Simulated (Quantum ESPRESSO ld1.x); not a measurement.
Species: Tm4+. Configuration: [Kr] 4d10 4f11 5s1 5p6 5d1 (not the ground configuration).

Method: scalar-relativistic Kohn-Sham, LDA (Slater exchange, VWN5 correlation), spin-unpolarised, spherical densities, point nucleus; computed with ld1.x of Quantum ESPRESSO 7.5.

Energy parts (eV):
part                     energy
total                 -368804.7
kinetic                400832.1
electron-nucleus      -902946.6
Hartree                140778.6
exchange-correlation    -7468.9

Orbitals (lengths in bohr, moments of r in powers of bohr; r(max) is where P^2 peaks):
| orbital | occ. | eigenvalue (eV) | r(max) | <r^2> |
|---|---|---|---|---|
| 1s | 2 | -59299.1 | 0.01262 | 0.0005490 |
| 2s | 2 | -10056.1 | 0.07194 | 0.008525 |
| 2p | 6 | -8889.20 | 0.05856 | 0.006950 |
| 3s | 2 | -2307.58 | 0.2034 | 0.05591 |
| 3p | 6 | -1954.28 | 0.2003 | 0.05634 |
| 3d | 10 | -1517.25 | 0.1632 | 0.04691 |
| 4s | 2 | -502.731 | 0.4641 | 0.2791 |
| 4p | 6 | -386.291 | 0.4852 | 0.3162 |
| 4d | 10 | -231.580 | 0.5000 | 0.3739 |
| 5s | 1 | -104.939 | 1.064 | 1.542 |
| 5p | 6 | -75.5903 | 1.198 | 2.041 |
| 4f | 11 | -61.1869 | 0.4872 | 0.6260 |
| 5d | 1 | -40.4639 | 1.545 | 3.723 |
| 6s | 0 | -35.1118 | 2.461 | 7.671 |
| 6p | 0 | -27.4460 | 2.875 | 10.43 |
| 6d | 0 | -17.8460 | 3.913 | 18.84 |
| 5f | 0 | -16.8997 | 2.995 | 13.41 |

The highest occupied level is 5d at -40.464 eV. The density falls to 0.001 e/bohr^3 at r = 3.16 bohr. Summed over all electrons, <r^2> = 31.57 bohr^2, which gives a Langevin (diamagnetic) susceptibility term of -25 x 10^-6 cm^3/mol.

Time and hardware: the calculation behind this took 0.75 s (wall time) on one thread (processor not recorded).
